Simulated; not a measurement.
Results of a calculation; reference values are marked as such.
Hs5+, 103 electrons, occupied as [Rn] 5f14 6d3 (the NIST ground configuration). Code: a radial shooting solver on a logarithmic mesh with Libxc functionals. Model: Dirac Kohn-Sham, PBE, spin-unpolarised, spherical densities, finite nucleus; open shells fill j = l - 1/2 first; Fermi nuclear charge, rms radius 5.97 fm (estimated from 0.836 A^(1/3) + 0.57 fm).

Normalised radial functions P(r) = r R(r) (large component), r in bohr:

r	6p3/2
0.001783	0.0072
0.002397	0.0119
0.003223	0.0196
0.004368	0.0321
0.005873	0.0507
0.007896	0.0776
0.01062	0.1138
0.01439	0.1577
0.01934	0.1972
0.02601	0.2118
0.03497	0.1699
0.04739	0.0419
0.06371	-0.1438
0.08566	-0.2800
0.1152	-0.2053
0.1561	0.1214
0.2099	0.3874
0.2821	0.1987
0.3824	-0.3605
0.5141	-0.5420
0.6912	0.0227
0.9293	0.7869
1.259	1.0429
1.693	0.7328
2.277	0.3064
3.061	0.0716
4.148	0.0074
5.577	0.0003

6p3/2: eigenvalue -95.651 eV, 4 radial nodes at r = 0.0509, 0.142, 0.316, 0.685 bohr, <r> = 1.32 bohr, 90 % of the charge inside 1.88 bohr.

Cost: the run behind this needed 0.22 s of wall time on one thread (processor not recorded).
